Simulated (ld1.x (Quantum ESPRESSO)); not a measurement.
# Transferability test, PAW potential for K

potassium, PAW, made with ld1.x (Quantum ESPRESSO) 7.5 (LDA (PZ), fully relativistic). Core [Ne], reference 3s2 3p6 4s0.75 4p0.25. Waves: 3s (bound): rcut 2.05, rcutus 2.20 bohr; 4s (bound): rcut 2.05, rcutus 2.20 bohr; 3p (bound): rcut 2.45, rcutus 3.20 bohr; 4p (bound): rcut 2.45, rcutus 3.20 bohr; 3d channel at 0.2 Ry: rcut 2.90, rcutus 3.25 bohr. Local part: all-electron potential smoothed inside 1.80 bohr (lloc = -1). Core correction: Bessel-smoothed model core inside 2.15 bohr. Augmentation charge: PSQ, radius 1.70 bohr.

Open shells are filled in proportion to 2j + 1 (rel_dist='average').

Energies are relative to the spin-unpolarised reference configuration 3s2 3p6 4s0.75 4p0.25; without spin polarisation the order of configurations can differ from experiment. Not all tests gave a result: test run stopped at test 5 of 6 (negative rho), 1 before it not solved. Left out of the table: 3s2 3p5 4s1 4p0 (solver errors, printed error -486 eV). The frozen-core shift is the all-electron ΔE with the core orbitals held at their reference shape minus the fully relaxed ΔE.

```json
{"valence configuration": "3s2 3p6 4s1 4p0", "charge": "0", "ΔE all-electron (eV)": "-0.399", "error AE − PS (meV)": "-0.1", "frozen-core shift (meV)": "0.0"}
{"valence configuration": "3s2 3p6 4s0 4p0", "charge": "+1", "ΔE all-electron (eV)": "4.008", "error AE − PS (meV)": "-3.7", "frozen-core shift (meV)": "0.0"}
{"valence configuration": "3s2 3p6 4s0.5 4p0", "charge": "+0.5", "ΔE all-electron (eV)": "1.311", "error AE − PS (meV)": "-0.2", "frozen-core shift (meV)": "0.0"}
```

Levels in the configuration 3s2 3p6 4s0.5 4p0:

```csv
level,all-electron (eV),pseudo (eV)
3s j=1/2,-38.052,-38.083
3p j=1/2,-21.878,-21.905
3p j=3/2,-21.606,-21.633
4s j=1/2,-4.429,-4.431
```

The ghost test of this file was not conclusive.

The calculation behind this took 2.5 s (wall time) on one thread (processor not recorded).
